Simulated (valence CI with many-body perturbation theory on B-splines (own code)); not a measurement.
Th18+: E2, M1 decay

Calculated by configuration interaction combined with many-body perturbation theory (CI+MBPT): four valence electrons over a frozen Dirac-Fock core [Xe] 4f14, a basis of 9 s, 9 p, 10 d, 8 f, 5 g, 3 h, 1 i functions for each j, with the one-electron correlation potential Σ1 (screened to all orders), the two-electron term Σ2, the three-electron term Σ3, Breit, model QED; selected single and double excitations, second order for the rest (own B-spline code, finite nucleus).

No measured levels were compared; by estimate terms of the open shell hold to 2 to 4 % of their energy, and close levels can change places. The list stops below the first excitations out of the core. Only levels of the ground parity were solved; by the run's estimate the other parity begins above the list, which can be wrong where configurations are misplaced.

Lines 1 to 50 of 119 in falling wavelength, among levels below 575300 cm⁻¹, chosen from the decays that carry over 1 % of a level's rate. Wavelengths and rates use the calculated energies, so an error of 3000 cm⁻¹ moves a line at 16620 Å by 50 % and its rate by three times that or more. Electric multipoles are in the length gauge, E1 and E2 with the static RPA response of the core. S is in atomic units (e²a₀⁴ for E2 and M2, e²a₀⁶ for E3), for M1 in squared Bohr magnetons. Weak lines are less certain than strong ones. Lines between different terms over intervals too small for the method are left out, as are lines whose strength nearly cancels. The highest levels of a list are the least certain.

Levels are named by their leading jj configuration (3d3/2^4 stands for four electrons in 3d with j = 3/2), which in mixed levels can hold well under half, so a name can repeat and another be missing. Letters in brackets count levels of one name in rising energy.

| λ vac (Å) | Upper | Lower | Type | A (s⁻¹) | S (a.u.) |
| --- | --- | --- | --- | --- | --- |
| 16620 | (5d3/2^2 5d5/2^2) J=6 | (5d3/2^2 5d5/2^2) J=5 | M1 | 1.70e+00 | 3.77e+00 |
| 16620 | (5d3/2^3 5d5/2) J=3 | (5d3/2^3 5d5/2) J=4 | M1 | 2.24e+00 | 2.67e+00 |
| 15410 | (5d3/2^3 5d5/2) J=3 | (5d3/2^3 5d5/2) J=2 | M1 | 4.70e+00 | 4.46e+00 |
| 4987 | (5d3/2^2 5d5/2^2) J=1 | (5d3/2^2 5d5/2^2) J=0 [a] | M1 | 1.04e+02 | 1.43e+00 |
| 4781 | (5d3/2^3 5d5/2) J=2 | (5d3/2^3 5d5/2) J=1 | M1 | 2.10e+02 | 4.25e+00 |
| 4693 | (5d3/2^2 5d5/2^2) J=4 [b] | (5d3/2^2 5d5/2^2) J=3 [a] | M1 | 7.28e+01 | 2.51e+00 |
| 4253 | (5d3/2^2 5d5/2^2) J=4 [b] | (5d3/2^2 5d5/2^2) J=4 [a] | M1 | 1.22e+01 | 3.14e-01 |
| 4231 | (5d3/2^2 5d5/2^2) J=2 [d] | (5d3/2^2 5d5/2^2) J=2 [c] | M1 | 1.01e+02 | 1.42e+00 |
| 4002 | (5d3/2 5d5/2^3) J=3 [c] | (5d3/2 5d5/2^3) J=2 [a] | M1 | 1.04e+02 | 1.73e+00 |
| 3876 | (5d3/2 5d5/2^3) J=3 [b] | (5d3/2 5d5/2^3) J=3 [a] | M1 | 8.55e+01 | 1.29e+00 |
| 3769 | (5d3/2^2 5d5/2^2) J=2 [b] | (5d3/2^2 5d5/2^2) J=2 [a] | M1 | 1.13e+02 | 1.13e+00 |
| 3644 | (5d3/2^2 5d5/2^2) J=4 [c] | (5d3/2^2 5d5/2^2) J=3 [b] | M1 | 6.45e+01 | 1.04e+00 |
| 3019 | (5d3/2 5d5/2^3) J=2 [b] | (5d3/2 5d5/2^3) J=2 [a] | M1 | 1.13e+02 | 5.79e-01 |
| 3002 | (5d3/2 5d5/2^3) J=1 [b] | (5d3/2^2 5d5/2^2) J=0 [b] | M1 | 2.71e+02 | 8.15e-01 |
| 2875 | (5d3/2 5d5/2^3) J=0 | (5d3/2 5d5/2^3) J=1 [a] | M1 | 2.67e+02 | 2.35e-01 |
| 2551 | (5d3/2 5d5/2^3) J=1 [b] | (5d3/2 5d5/2^3) J=1 [a] | M1 | 1.19e+02 | 2.19e-01 |
| 2509 | (5d3/2^2 5d5/2^2) J=4 [c] | (5d3/2^2 5d5/2^2) J=5 | M1 | 6.32e+01 | 3.33e-01 |
| 2282 | (5d3/2^2 5d5/2^2) J=2 [d] | (5d3/2^2 5d5/2^2) J=2 [b] | M1 | 1.40e+02 | 3.09e-01 |
| 2179 | (5d3/2^2 5d5/2^2) J=2 [d] | (5d3/2^2 5d5/2^2) J=3 [b] | M1 | 6.90e+01 | 1.32e-01 |
| 2142 | (5d3/2^2 5d5/2^2) J=4 [a] | (5d3/2^3 5d5/2) J=3 | M1 | 5.04e+02 | 1.65e+00 |
| 2140 | (5d3/2^2 5d5/2^2) J=2 [c] | (5d3/2^2 5d5/2^2) J=2 [a] | M1 | 2.02e+02 | 3.66e-01 |
| 2108 | (5d3/2 5d5/2^3) J=3 [c] | (5d3/2 5d5/2^3) J=4 [a] | M1 | 2.36e+02 | 5.74e-01 |
| 2100 | (5d3/2 5d5/2^3) J=2 [b] | (5d3/2 5d5/2^3) J=1 [a] | M1 | 1.32e+02 | 2.26e-01 |
| 2077 | (5d3/2^2 5d5/2^2) J=4 [c] | (5d3/2^2 5d5/2^2) J=3 [a] | M1 | 4.48e+01 | 1.34e-01 |
| 2047 | (5d3/2 5d5/2^3) J=3 [a] | (5d3/2^2 5d5/2^2) J=4 [b] | M1 | 3.86e+02 | 8.59e-01 |
| 2045 | (5d3/2^2 5d5/2^2) J=3 [a] | (5d3/2^3 5d5/2) J=3 | M1 | 2.51e+03 | 5.56e+00 |
| 2014 | (5d3/2 5d5/2^3) J=2 [a] | (5d3/2^2 5d5/2^2) J=2 [c] | M1 | 4.95e+02 | 7.50e-01 |
| 1986 | (5d3/2^2 5d5/2^2) J=4 [c] | (5d3/2^2 5d5/2^2) J=4 [a] | M1 | 8.76e+02 | 2.29e+00 |
| 1972 | (5d3/2 5d5/2^3) J=1 [b] | (5d3/2^2 5d5/2^2) J=2 [d] | M1 | 1.53e+03 | 1.30e+00 |
| 1961 | (5d3/2 5d5/2^3) J=3 [c] | (5d3/2^2 5d5/2^2) J=2 [d] | M1 | 3.38e+02 | 6.62e-01 |
| 1938 | (5d3/2^2 5d5/2^2) J=2 [a] | (5d3/2^3 5d5/2) J=2 | M1 | 1.48e+03 | 2.00e+00 |
| 1897 | (5d3/2^2 5d5/2^2) J=4 [a] | (5d3/2^3 5d5/2) J=4 | M1 | 3.78e+03 | 8.61e+00 |
| 1886 | (5d3/2 5d5/2^3) J=3 [b] | (5d3/2^2 5d5/2^2) J=2 [c] | M1 | 1.15e+02 | 2.01e-01 |
| 1879 | (5d3/2^3 5d5/2) J=1 | (5d3/2^4) J=0 | M1 | 4.11e+03 | 3.03e+00 |
| 1863 | (5d3/2^2 5d5/2^2) J=2 [d] | (5d3/2^2 5d5/2^2) J=1 | M1 | 1.35e+01 | 1.62e-02 |
| 1807 | (5d3/2 5d5/2^3) J=1 [a] | (5d3/2^2 5d5/2^2) J=2 [b] | M1 | 6.36e+02 | 4.17e-01 |
| 1805 | (5d3/2^2 5d5/2^2) J=3 [a] | (5d3/2^3 5d5/2) J=2 | M1 | 1.97e+03 | 3.00e+00 |
| 1800 | (5d3/2 5d5/2^3) J=2 [b] | (5d3/2 5d5/2^3) J=3 [a] | M1 | 4.05e+02 | 4.38e-01 |
| 1709 | (5d3/2 5d5/2^3) J=5 | (5d3/2^2 5d5/2^2) J=4 [b] | M1 | 2.19e+03 | 4.45e+00 |
| 1691 | (5d3/2 5d5/2^3) J=2 [b] | (5d3/2^2 5d5/2^2) J=2 [d] | M1 | 2.99e+02 | 2.68e-01 |
| 1617 | (5d3/2 5d5/2^3) J=4 [a] | (5d3/2^2 5d5/2^2) J=5 | M1 | 4.88e+02 | 6.88e-01 |
| 1583 | (5d3/2^2 5d5/2^2) J=5 | (5d3/2^3 5d5/2) J=4 | M1 | 2.39e+03 | 3.87e+00 |
| 1534 | (5d3/2 5d5/2^3) J=1 [a] | (5d3/2^2 5d5/2^2) J=1 | M1 | 3.11e+03 | 1.25e+00 |
| 1526 | (5d3/2 5d5/2^3) J=5 | (5d3/2^2 5d5/2^2) J=6 | M1 | 1.20e+03 | 1.74e+00 |
| 1502 | (5d3/2^2 5d5/2^2) J=2 [d] | (5d3/2^2 5d5/2^2) J=3 [a] | M1 | 6.39e+01 | 4.02e-02 |
| 1473 | (5d3/2 5d5/2^3) J=6 | (5d3/2^2 5d5/2^2) J=6 | M1 | 2.46e+03 | 3.79e+00 |
| 1464 | (5d3/2^2 5d5/2^2) J=1 | (5d3/2^3 5d5/2) J=2 | M1 | 5.38e+03 | 1.88e+00 |
| 1446 | (5d3/2^2 5d5/2^2) J=0 [a] | (5d3/2^3 5d5/2) J=1 | M1 | 1.33e+04 | 1.50e+00 |
| 1445 | (5d3/2^2 5d5/2^2) J=6 | (5d3/2^3 5d5/2) J=4 | E2 | 1.18e+00 | 8.60e-02 |
| 1440 | (5d3/2 5d5/2^3) J=3 [c] | (5d3/2^2 5d5/2^2) J=4 [c] | M1 | 2.74e+03 | 2.13e+00 |

Run time: the calculation behind this took 2.9 min of wall time on one thread of Arm Neoverse V1. The host was shared, so the time is rough.
